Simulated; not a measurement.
All-electron atom: Ra9+ in [Kr] 4d10 4f14 5s1 5p6 5d10 6s2 (not the ground configuration).

All-electron calculation, scalar-relativistic Kohn-Sham, PBEsol, spin-polarised, spherical densities, finite nucleus; open shells are filled with parallel spins first (spin-orbit coupling, left out, can overturn this in heavy ions); Fermi nuclear charge, rms radius 5.7211 fm. Program: a radial shooting solver on a logarithmic mesh with Libxc functionals.

Energy parts (Ry):
part                        energy
total                  -49859.1266
kinetic                 57575.3683
electron-nucleus      -124627.4293
Hartree                 18043.6686
exchange-correlation     -850.7342

Orbitals (lengths in bohr, moments of r in powers of bohr; r(90%) holds 90 % of the orbital's charge):
| orbital | occ. | eigenvalue (Ry) | r(90%) | <r> | <r^2> | <r^4> |
|---|---|---|---|---|---|---|
| 1s up | 1 | -7659.840 | 0.0269 | 0.01457 | 0.0002965 | 2.477e-07 |
| 1s down | 1 | -7659.816 | 0.0269 | 0.01457 | 0.0002965 | 2.477e-07 |
| 2s up | 1 | -1415.645 | 0.0954 | 0.06122 | 0.004455 | 0.00003464 |
| 2s down | 1 | -1415.630 | 0.0954 | 0.06122 | 0.004455 | 0.00003464 |
| 2p up | 3 | -1195.153 | 0.0922 | 0.05640 | 0.003897 | 0.00003025 |
| 2p down | 3 | -1195.138 | 0.0922 | 0.05640 | 0.003897 | 0.00003025 |
| 3s up | 1 | -358.2338 | 0.232 | 0.1579 | 0.02855 | 0.001228 |
| 3s down | 1 | -358.2191 | 0.232 | 0.1579 | 0.02855 | 0.001228 |
| 3p up | 3 | -296.2538 | 0.241 | 0.1611 | 0.03013 | 0.001420 |
| 3p down | 3 | -296.2390 | 0.241 | 0.1611 | 0.03013 | 0.001420 |
| 3d up | 5 | -238.5757 | 0.226 | 0.1463 | 0.02502 | 0.001092 |
| 3d down | 5 | -238.5611 | 0.226 | 0.1463 | 0.02502 | 0.001092 |
| 4s up | 1 | -94.89200 | 0.492 | 0.3439 | 0.1334 | 0.02550 |
| 4s down | 1 | -94.86832 | 0.492 | 0.3439 | 0.1334 | 0.02548 |
| 4p up | 3 | -74.58826 | 0.533 | 0.3686 | 0.1542 | 0.03478 |
| 4p down | 3 | -74.56192 | 0.532 | 0.3685 | 0.1541 | 0.03473 |
| 4d up | 5 | -52.85101 | 0.569 | 0.3839 | 0.1696 | 0.04454 |
| 4d down | 5 | -52.81985 | 0.568 | 0.3837 | 0.1695 | 0.04445 |
| 4f up | 7 | -29.35300 | 0.603 | 0.3864 | 0.1758 | 0.05631 |
| 4f down | 7 | -29.31814 | 0.602 | 0.3861 | 0.1755 | 0.05609 |
| 5s up | 1 | -26.81803 | 1.02 | 0.7250 | 0.5870 | 0.4829 |
| 5s down | 0 | -26.72240 | 1.02 | 0.7256 | 0.5880 | 0.4849 |
| 5p up | 3 | -20.62671 | 1.15 | 0.8121 | 0.7390 | 0.7769 |
| 5p down | 3 | -20.54314 | 1.16 | 0.8134 | 0.7414 | 0.7824 |
| 5d up | 5 | -13.75165 | 1.38 | 0.9521 | 1.025 | 1.553 |
| 5d down | 5 | -13.69066 | 1.38 | 0.9548 | 1.030 | 1.571 |
| 6s up | 1 | -10.20775 | 2.06 | 1.479 | 2.423 | 7.997 |
| 6s down | 1 | -10.19527 | 2.06 | 1.480 | 2.428 | 8.032 |

The highest occupied level is 6s down at -138.71 eV. The configuration is held as typed, so some empty levels lie below it. The electron density at the nucleus is 4.838e+06 e/bohr^3 (large components only). Summed over all electrons, <r^2> = 26.02 bohr^2, which gives a Langevin (diamagnetic) susceptibility term of -20.6 x 10^-6 cm^3/mol.

Time and hardware: the run behind this took 0.2 s (wall time) on one thread (processor not recorded).
